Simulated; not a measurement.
Lr2+, 101 electrons, occupied as [Rn] 5f14 7s1.

Calculated with a radial shooting solver on a logarithmic mesh with Libxc functionals: Dirac Kohn-Sham, HCTH/407, spin-unpolarised, spherical densities, finite nucleus; Fermi nuclear charge, rms radius 5.95 fm (estimated from 0.836 A^(1/3) + 0.57 fm).

Energy parts (hartree):
part                        energy
total                  -37743.6035
kinetic                 49656.9269
electron-nucleus      -100579.6882
Hartree                 13791.5004
exchange-correlation     -612.3426

Orbitals (lengths in bohr, moments of r in powers of bohr; <r^-3> diverges for s and p1/2; r(max) is where P^2 peaks):
1s1/2: occ. 2; eigenvalue (hartree) -5631.120; <1/r> 152.5; <r^4> 1.049e-07; r(max) 0.006500; small-component weight 1.67e-01
2s1/2: occ. 2; eigenvalue (hartree) -1101.221; <1/r> 39.71; <r^4> 0.00001332; r(max) 0.04046; small-component weight 4.03e-02
2p1/2: occ. 2; eigenvalue (hartree) -1068.491; <1/r> 39.86; <r^4> 7.270e-06; r(max) 0.02772; small-component weight 4.06e-02
2p3/2: occ. 4; eigenvalue (hartree) -817.5653; <1/r> 26.01; <r^4> 0.00001719; <r^-3> 53710; r(max) 0.03820; small-component weight 3.25e-02
3s1/2: occ. 2; eigenvalue (hartree) -288.1706; <1/r> 14.21; <r^4> 0.0004736; r(max) 0.1151; small-component weight 1.40e-02
3p1/2: occ. 2; eigenvalue (hartree) -272.6531; <1/r> 14.17; <r^4> 0.0003905; r(max) 0.1056; small-component weight 1.41e-02
3p3/2: occ. 4; eigenvalue (hartree) -213.1306; <1/r> 10.48; <r^4> 0.0007277; <r^-3> 14020; r(max) 0.1261; small-component weight 1.16e-02
3d3/2: occ. 4; eigenvalue (hartree) -188.7040; <1/r> 10.38; <r^4> 0.0004463; <r^-3> 2527; r(max) 0.09600; small-component weight 1.16e-02
3d5/2: occ. 6; eigenvalue (hartree) -177.5287; <1/r> 9.740; <r^4> 0.0005280; <r^-3> 1803; r(max) 0.1013; small-component weight 1.10e-02
4s1/2: occ. 2; eigenvalue (hartree) -78.49795; <1/r> 6.095; <r^4> 0.009108; r(max) 0.2550; small-component weight 5.33e-03
4p1/2: occ. 2; eigenvalue (hartree) -71.15425; <1/r> 5.999; <r^4> 0.008965; r(max) 0.2497; small-component weight 5.24e-03
4p3/2: occ. 4; eigenvalue (hartree) -54.75910; <1/r> 4.735; <r^4> 0.01548; <r^-3> 3941; r(max) 0.2881; small-component weight 4.31e-03
4d3/2: occ. 4; eigenvalue (hartree) -43.18766; <1/r> 4.567; <r^4> 0.01521; <r^-3> 683.5; r(max) 0.2744; small-component weight 4.09e-03
4d5/2: occ. 6; eigenvalue (hartree) -40.32575; <1/r> 4.339; <r^4> 0.01750; <r^-3> 472.3; r(max) 0.2848; small-component weight 3.88e-03
4f5/2: occ. 6; eigenvalue (hartree) -25.05465; <1/r> 4.110; <r^4> 0.01563; <r^-3> 124.4; r(max) 0.2360; small-component weight 3.54e-03
4f7/2: occ. 8; eigenvalue (hartree) -24.24431; <1/r> 4.024; <r^4> 0.01670; <r^-3> 114.4; r(max) 0.2404; small-component weight 3.45e-03
5s1/2: occ. 2; eigenvalue (hartree) -18.83486; <1/r> 2.785; <r^4> 0.1438; r(max) 0.5152; small-component weight 1.90e-03
5p1/2: occ. 2; eigenvalue (hartree) -15.72632; <1/r> 2.676; <r^4> 0.1632; r(max) 0.5237; small-component weight 1.79e-03
5p3/2: occ. 4; eigenvalue (hartree) -11.36113; <1/r> 2.185; <r^4> 0.2869; <r^-3> 1041; r(max) 0.5993; small-component weight 1.43e-03
5d3/2: occ. 4; eigenvalue (hartree) -6.81351; <1/r> 1.968; <r^4> 0.4269; <r^-3> 156.5; r(max) 0.6300; small-component weight 1.20e-03
5d5/2: occ. 6; eigenvalue (hartree) -6.17355; <1/r> 1.874; <r^4> 0.5024; <r^-3> 105.7; r(max) 0.6532; small-component weight 1.12e-03
6s1/2: occ. 2; eigenvalue (hartree) -3.20875; <1/r> 1.158; <r^4> 3.399; r(max) 1.073; small-component weight 4.66e-04
6p1/2: occ. 2; eigenvalue (hartree) -2.25447; <1/r> 1.036; <r^4> 5.272; r(max) 1.154; small-component weight 3.79e-04
6p3/2: occ. 4; eigenvalue (hartree) -1.56260; <1/r> 0.8256; <r^4> 11.43; <r^-3> 151.5; r(max) 1.373; small-component weight 2.56e-04
5f5/2: occ. 6; eigenvalue (hartree) -1.11574; <1/r> 1.378; <r^4> 2.582; <r^-3> 16.06; r(max) 0.7535; small-component weight 6.47e-04
5f7/2: occ. 8; eigenvalue (hartree) -1.01640; <1/r> 1.335; <r^4> 3.042; <r^-3> 14.26; r(max) 0.7699; small-component weight 6.12e-04
7s1/2: occ. 1; eigenvalue (hartree) -0.66722; <1/r> 0.4162; <r^4> 153.9; r(max) 2.679; small-component weight 6.76e-05
6d3/2: occ. 0; eigenvalue (hartree) -0.59583; <1/r> 0.5451; <r^4> 70.45; <r^-3> 10.31; r(max) 1.843; small-component weight 1.08e-04
6d5/2: occ. 0; eigenvalue (hartree) -0.55563; <1/r> 0.5094; <r^4> 89.65; <r^-3> 6.458; r(max) 1.955; small-component weight 9.39e-05
7p1/2: occ. 0; eigenvalue (hartree) -0.49073; <1/r> 0.3435; <r^4> 307.2; r(max) 3.211; small-component weight 4.59e-05
7p3/2: occ. 0; eigenvalue (hartree) -0.41745; <1/r> 0.2958; <r^4> 512.4; <r^-3> 17.64; r(max) 3.850; small-component weight 3.59e-05

The highest occupied level is 7s1/2 at -18.156 eV. For comparison, the ionisation energy in NIST's Atomic Spectra Database is 21.80 eV (theoretical). In exact Kohn-Sham theory the highest level is minus the ionisation energy, but local and semilocal functionals leave it too shallow, through self-interaction and a potential that decays too fast; potentials with the right tail come closer. The electron density at the nucleus is 1.572e+07 e/bohr^3. Summed over all electrons, <r^2> = 56.74 bohr^2, which gives a Langevin (diamagnetic) susceptibility term of -44.9 x 10^-6 cm^3/mol.

Beside tabulated values, note that spin-unpolarised runs miss the spin-polarisation part of the exchange energy of open shells.

Run time: the calculation behind this took 0.25 s (wall time) on one thread (processor not recorded).
